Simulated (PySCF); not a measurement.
## A series of derivatives of C1=CS[SiH2]1

Parent skeleton `[CH:1]1=[CH:2][S:3][SiH2:4]1`; one hydrogen on atom 2 is replaced by X. Hydrogens on one atom are averaged.

Level of theory: shieldings: GIAO PBE0/pcSseg-1, structure optimised with GFN2-xTB, in PySCF 2.14 (one averaged value for each set of equivalent atoms, single conformer, relativity neglected, isolated molecule).

Referencing at the same level of theory: ¹³C (σ = 186.93 ppm), ²⁹Si (σ = 349.16 ppm), ¹H (σ = 31.72 ppm) against TMS; ³³S (σ = 503.73 ppm) against CS2.

Parent (X = H): C1 122.6, C2 170.2, S3 -32.8, Si4 -18.8, H(C1) 5.23, H(Si4) 5.58 ppm. Effects are Δδ = δ(X) − δ(H), positive for deshielding.

Task: Give Δδ (ppm) for X = CH=NMe, iPr, ethynyl, SCH3, CH2CF3, N=CH2, cPent, N-pyrrolyl, propynyl.

Result: 
```tsv
X	SMILES	C1	C2	S3	Si4	H(C1)	H(Si4)
CH=NMe	C/N=C\C1=C[SiH2]S1	+5.5	-2.6	+5.9	-12.4	+0.16	-0.18
iPr	CC(C)C1=C[SiH2]S1	-10.7	+19.8	-3.0	-22.5	-0.19	-0.30
ethynyl	C#CC1=C[SiH2]S1	+10.3	-13.1	+45.3	-17.9	+0.52	-0.32
SCH3	CSC1=C[SiH2]S1	-16.5	+8.6	+17.9	-24.6	-0.39	-0.23
CH2CF3	FC(F)(F)CC1=C[SiH2]S1	-1.2	-0.3	+10.3	-17.0	+0.33	-0.17
N=CH2	C=NC1=C[SiH2]S1	+7.9	-0.8	-41.0	-28.4	+0.86	-0.42
cPent	C1=C(C2CCCC2)S[SiH2]1	-7.2	+19.2	-32.9	-22.1	+0.09	-0.33
N-pyrrolyl	C1=C(n2cccc2)S[SiH2]1	-33.9	-9.3	-0.8	-28.1	-0.58	-0.29
propynyl	CC#CC1=C[SiH2]S1	+5.2	-11.9	+43.3	-19.8	+0.24	-0.37
```

Task: Which position responds most, and to which substituents?

Result: S3: from -41.0 ppm with N=CH2 to +45.3 ppm with ethynyl.

Cost: 10 timed runs behind this (PBE0/pcSseg-1 NMR shielding; inputs of 8 to 21 atoms) needed 16 to 95 s of wall time each (median 44 s), on one thread of Arm Neoverse N1. The hosts were shared with other jobs, which can slow a run.
